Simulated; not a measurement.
Values are calculated unless marked as measured or tabulated.
Task: Coulomb parameter of the 4f shell of the holmium ion Ho3+ in the model configuration [Xe] 4f8.5 6s1.5, as a second difference U = [E(n + 0.25) + E(n - 0.25) - 2 E(n)] / (0.25)^2 with all orbitals relaxed. "Bare": the charge of the atom changes with n. "Screened": the 6s shell takes up the change at fixed total charge, which measures U(4f,4f) + U(6s,6s) - 2 U(4f,6s). Code: a radial shooting solver on a logarithmic mesh with Libxc functionals. Model: scalar-relativistic Kohn-Sham, PBE, spin-unpolarised, spherical densities, finite nucleus; Fermi nuclear charge, rms radius 5.2022 fm. Estimate both.

Result: U(bare) = 21.449 eV, U(screened by 6s) = 9.457 eV, against the Slater integral F0(4f,4f) = 34.433 eV with frozen orbitals.

Run times: 5 timed runs behind this needed 0.13 s of wall time each, on one thread (processor not recorded).
